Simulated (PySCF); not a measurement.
Caution: the restricted solution is unstable towards spin-unrestricted or complex orbitals, so a lower solution exists.

**C₃HCl, SMILES `C#C[C]Cl` (charge 0, multiplicity 1)**

These are PBE0-D3(BJ)/def2-TZVP (PySCF 2.14.0) values and carry that method's errors.

```json
{
  "HOMO": "-6.72 eV",
  "dipole_moment": "2.51 D",
  "LUMO": "-3.65 eV",
  "HOMO–LUMO gap": "3.07 eV",
  "total_energy": "-574.6936 Ha",
  "cost": "around 20 core-seconds (rough)"
}
```

Bonds (Å): C1–C2 1.217, C1–H5 1.065, C2–C3 1.379, C3–Cl4 1.692. Angles (°): C2–C1–H5 179.5, C1–C2–C3 170.7, C2–C3–Cl4 112.9.
